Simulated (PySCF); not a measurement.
Species: C4H9ClSi.
Geometry (PBE0-D3(BJ)/def2-SVP, Å), atoms numbered from 1 in this order:
```
atom  x, y, z in Å
Si1   -1.0513   -0.0607    0.1697
C2     0.5900    0.8477   -0.0313
C3     1.6730    0.4948    1.0244
C4     2.2853   -0.4572   -0.0059
Cl5    4.0610   -0.5377   -0.1139
C6     1.5333    0.2715   -1.1221
H7    -0.8096   -1.5320    0.3107
H8    -1.9194    0.1640   -1.0270
H9    -1.7666    0.4206    1.3916
H10    0.3744    1.9238   -0.1291
H11    2.3434    1.3460    1.2134
H12    1.3676    0.0631    1.9901
H13    1.9341   -1.4899    0.1243
H14    1.1124   -0.3448   -1.9316
H15    2.1625    1.0568   -1.5661
```

Linear response at CAM-B3LYP/def2-SVPD (PySCF, frozen core in the response, non-relativistic).

Static isotropic polarisability: 87.58 au (12.98 Å³), principal values 75.4, 79.4, 107.9 au.

(1) What is the polarisability at 1064 nm and at the sodium D line?

(2) What is the isotropic C6 coefficient between two such molecules, C6 = (3/π)∫α(iω)² dω?

(3) Which effective excitation energy ω̄ makes London's formula C6 = (3/4)α²ω̄ exact here?

(4) What n − 1 at the D line would an ideal gas of it have at 273.15 K and 1 atm (2.6868 × 10¹⁹ cm⁻³), by n − 1 = 2π·N·α′?

(5) What molar refraction at the D line follows from R = (4π/3)·N_A·α′, with α′ the polarisability volume?

(6) What does −C6/R⁶ come to at R = 12 Å between centres?

(7) The lowest 6 singlets have (eV, f): 7.33, 0.002; 7.39, 0.000; 7.91, 0.008; 8.10, 0.032; 8.23, 0.046; 8.43, 0.015. What share of the static polarisability do they carry in the sum over states α = Σ f/ω²?

(8) How anisotropic is the static polarisability, by Δα² = ½[(α1 − α2)² + (α2 − α3)² + (α3 − α1)²]?

## Answers

(1) 88.29 au at 1064 nm (+0.8 %), 89.96 au at 589.3 nm (+2.7 %). The rise at 589.3 nm is 3.34 times that at 1064 nm; a pure ω² law gives 3.26. The lowest singlet lies at 169 nm, shorter than both wavelengths.

(2) 3041 au (Eh·bohr⁶) by a ten-point quadrature over imaginary frequencies, which is 1820 eV·Å⁶ or 175 J·nm⁶/mol.

(3) ω̄ = 4·C6/(3α²) = 0.529 Eh = 14.4 eV. A one-pole form α(ω) = α/(1 − ω²/ω̄²) fitted to the 1064 nm value gives 13.0 eV.

(4) 22.50 × 10⁻⁴, a formal value whether or not that pressure can be reached.

(5) α′ = 13.33 Å³ gives R = 33.63 cm³/mol, for isolated, non-vibrating species.

(6) -59 J/mol. This is the leading, orientation-averaged term; C8 and higher terms are left out.

(7) 1.14 au, 1.3 % of α; the largest term, 0.50 au, is that of the state at 8.23 eV. Their oscillator strengths add up to 0.10. Higher states carry the rest.

(8) Δα = 30.7 au, or 0.35 of the isotropic value.

One conformer stands for the species.

The TDDFT CAM-B3LYP/def2-SVPD run behind this (15 atoms in its input) took 96 s of wall time on one thread (processor not recorded).
